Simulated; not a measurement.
Reactions of C₂H₄F₂Si, SMILES `C=C[SiH](F)F`.

Program: an electronic-structure code. Geometries: PBE0-D4/def2-TZVP. ΔE: electronic, gas phase. CCSD(T)/CBS is the MP2 limit (def2-TZVPP, def2-QZVPP) plus CCSD(T) − MP2 in def2-TZVPP, frozen cores. This one scheme is used for every species, atoms too. Functionals use def2-TZVPP. No spin–orbit coupling; open shells (•) take unrestricted orbitals. Spin–orbit coupling would lower the free atoms: a little for C, F, Si. Each species was taken in one conformer, which may not be the lowest.

```csv
reaction,PBE0-D4 (kcal/mol),ωB97X-V (kcal/mol),CCSD(T)/CBS(def2) (kcal/mol)
`C=C[SiH](F)F` + silanol → `C=C[SiH](F)O[SiH3]` + H–F,4.9,5.7,4.4
`C=C[SiH](F)F` → `F[Si]F` + ethylene,38.3,38.0,36.8
`C=C[SiH](F)F` + `F[SiH3]` → `C=C[SiH](F)[SiH2]F` + H–F,37.1,41.3,41.3
`C=C[SiH](F)F` + `N[SiH](O)O` → `O[SiH](O)N[SiH](F)F` + ethylene,-17.3,-18.0,-18.2
`C=C[SiH](F)F` + CH₃SH → `C=CSC` + `F[SiH2]F`,8.9,9.9,9.8
`C=C[SiH](F)F` → 2 C• + 2 F• + 4 H• + Si•,891.5,895.6,898.1
```

Largest T1 diagnostic: 0.015, for `F[Si]F`.

Wall times of runs on species here: PBE0-D4/def2-TZVP vibrational analysis (11 runs), 1.2 s to 3.5 min each. They ran on 2 to 4 threads of various AMD EPYC, Arm Neoverse and Intel Xeon processors (where recorded), plus one NVIDIA H100 GPU for one of the runs. Some shared hosts and GPUs; development build.
